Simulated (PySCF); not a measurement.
# NMR parameters of ZnCl2(py)2

ZnCl2(py)2, C10H10Cl2N2Zn, point group Cs.

Geometry:
```csv
atom,x (Å),y (Å),z (Å)
Zn1,1.591,0.013,1.085
Cl2,1.010,-0.012,3.234
Cl3,3.402,0.057,-0.211
N4,0.492,1.654,0.366
C5,-0.519,2.148,1.086
C6,-1.270,3.232,0.644
C7,-0.947,3.814,-0.580
C8,0.118,3.298,-1.316
C9,0.817,2.211,-0.803
H10,-0.692,1.656,2.049
H11,-2.088,3.613,1.257
H12,-1.515,4.669,-0.954
H13,0.411,3.732,-2.273
H14,1.680,1.764,-1.310
N15,0.543,-1.651,0.342
C16,0.876,-2.174,-0.841
C17,0.203,-3.270,-1.370
C18,-0.840,-3.832,-0.637
C19,-1.170,-3.284,0.602
C20,-0.447,-2.189,1.060
H21,1.721,-1.693,-1.345
H22,0.500,-3.676,-2.338
H23,-1.388,-4.695,-1.024
H24,-1.972,-3.702,1.213
H25,-0.627,-1.720,2.034
```

GIAO calculations in PySCF on the PBE0-D3(BJ)/def2-SVP structure: isolated species, non-relativistic, equivalent atoms averaged; basis pcSseg-1 (pcSseg-2 on Zn).

**Question.** Give the isotropic shieldings (ppm) with B3LYP, PBE, PBE0.

**Answer.** 
```csv
atoms,environment,B3LYP,PBE,PBE0
Zn1,"Zn bonded to 2 Cl, 2 N",1519,1442,1536
Cl2/Cl3,chlorine bonded to Zn,1089,1068,1097
N4/N15,"nitrogen bonded to 2 C, Zn",-44.1,-36.7,-35.8
C5/C9/C16/C20,"carbon bonded to C, N, H",22.9,27.7,28.4
C7/C18,"carbon bonded to 2 C, H",34.0,39.0,39.4
C6/C8/C17/C19,"carbon bonded to 2 C, H",49.4,51.9,55.0
H10/H14/H21/H25,"hydrogen on a carbon bonded to C, N",21.76,21.57,21.56
H12/H23,hydrogen on a carbon bonded to 2 C,23.66,23.53,23.40
H11/H13/H22/H24,hydrogen on a carbon bonded to 2 C,24.07,23.87,23.82
HOMO–LUMO gap (eV),–,5.06,3.27,5.57
```

**Question.** And the chemical shifts, against references computed in the same way?

**Answer.** 
```json
{"atoms": "Cl2/Cl3", "nucleus, reference": "$^{35}$Cl, HCl", "B3LYP": "-158", "PBE": "-135", "PBE0": "-154"}
{"atoms": "N4/N15", "nucleus, reference": "$^{15}$N, NH3", "B3LYP": "307.6", "PBE": "301.8", "PBE0": "301.4"}
{"atoms": "C5/C9/C16/C20", "nucleus, reference": "$^{13}$C, TMS", "B3LYP": "156.4", "PBE": "152.4", "PBE0": "156.0"}
{"atoms": "C7/C18", "nucleus, reference": "$^{13}$C, TMS", "B3LYP": "145.2", "PBE": "141.0", "PBE0": "145.1"}
{"atoms": "C6/C8/C17/C19", "nucleus, reference": "$^{13}$C, TMS", "B3LYP": "129.9", "PBE": "128.1", "PBE0": "129.4"}
{"atoms": "H10/H14/H21/H25", "nucleus, reference": "$^{1}$H, TMS", "B3LYP": "9.62", "PBE": "9.63", "PBE0": "9.71"}
{"atoms": "H12/H23", "nucleus, reference": "$^{1}$H, TMS", "B3LYP": "7.72", "PBE": "7.67", "PBE0": "7.87"}
{"atoms": "H11/H13/H22/H24", "nucleus, reference": "$^{1}$H, TMS", "B3LYP": "7.31", "PBE": "7.33", "PBE0": "7.45"}
```

**Question.** Which part of the shielding of Zn1 depends on the functional?

**Answer.** Diamagnetic: B3LYP 2530, PBE 2531, PBE0 2531 ppm; paramagnetic: B3LYP -1011, PBE -1089, PBE0 -994 ppm. The diamagnetic part, set mainly by inner electrons, hardly moves; the paramagnetic part goes with low-lying magnetically allowed excitations and carries the spread.

Experimental scales use liquid or dissolved standards, which lie at an offset from isolated NH3 (liquid NH3: subtract about 20 ppm). Unscaled 15N shifts of sp2 nitrogen come out 20 to 40 ppm too high even then.

Wall times with 25 atoms in the input: B3LYP/pcSseg-1 Zn:pcSseg-2 NMR shielding, 78 s; PBE/pcSseg-1 Zn:pcSseg-2 NMR shielding, 79 s; PBE0/pcSseg-1 Zn:pcSseg-2 NMR shielding, 98 s. They ran on 2 threads of Intel Xeon 6975P-C. The times give a sense of scale, and aren't a controlled comparison. The hosts were shared, so the times are rough.
